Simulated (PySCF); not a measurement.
Ionisation energy of Po⁶³⁺ by level of theory

Po⁶³⁺ [Ar] 3d3 [3d3/2^3, M_J = 3/2] → Po⁶⁴⁺ [Ar] 3d2 [3d3/2^2, M_J = 2], as a difference of total energies. All numbers are calculated (PySCF 2.14, the two-component X2C-1e Hamiltonian, in an even-tempered Gaussian basis (15 s from 21 bohr⁻², ratio 2.8; 13 p from 27 bohr⁻², ratio 2.8; 8 d from 27 bohr⁻², ratio 2.8; 3 f from 85 bohr⁻², ratio 3)). Correlated levels: [Ne] frozen; the 78 highest virtual spinors dropped. "Screened" scales the spin-orbit matrix elements by Boettger's factors to mimic the two-electron term; Breit and QED terms are absent.

```csv
method,ionisation energy (eV)
GHF (spin-free),6955.3
GMP2 (spin-free),6955.1
GHF (screened spin-orbit),7020.5
GMP2 (screened spin-orbit),7021.3
```

Breit and QED terms and the two-electron picture change are absent.

The spin-free rows relax to the high-spin LS determinant and lack the spin-orbit shift.

The labels give the starting determinants; with spin-orbit coupling the two ends relaxed to ⟨J²⟩ = 3.76, ⟨L²⟩ = 7.54, ⟨S²⟩ = 2.10 and ⟨J²⟩ = 6.00, ⟨L²⟩ = 10.10, ⟨S²⟩ = 1.57.

For comparison: 7015 ± 19 eV (theoretical estimate listed by NIST; NIST Atomic Spectra Database, ionization energies).
